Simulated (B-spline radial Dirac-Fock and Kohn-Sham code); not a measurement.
Diagram lines of No⁸⁹⁺

System: No⁸⁹⁺ in the configuration [Ne] 3s2 3p1.

The run's input, task.json:

```json
{"items": [{
  "Z": 102,
  "q": 89,
  "cfg": [[1, 0, 2], [2, 0, 2], [2, 1, 6], [3, 0, 2], [3, 1, 1]],
  "A": 259,
  "rrms": 5.8989,
  "do": ["binding"]
}]}
```

Launch: `python xray_run.py task.json out`

Method: relaxed Dirac-Fock hole states (ΔSCF) with Breit and QED corrections and a finite nucleus. Computed with a radial B-spline solver. A line energy is the difference of two single-hole energies; the list is a selection of electric-dipole transitions between resolved j subshells. Correlation and solid-state effects are left out.

```
 line  energy (eV)  wavelength (Å)
 K-L3     127933.3        0.096913
 K-L2     121361.4         0.10216
L2-M1      22029.1         0.56282
L3-M1      15457.2         0.80211
```
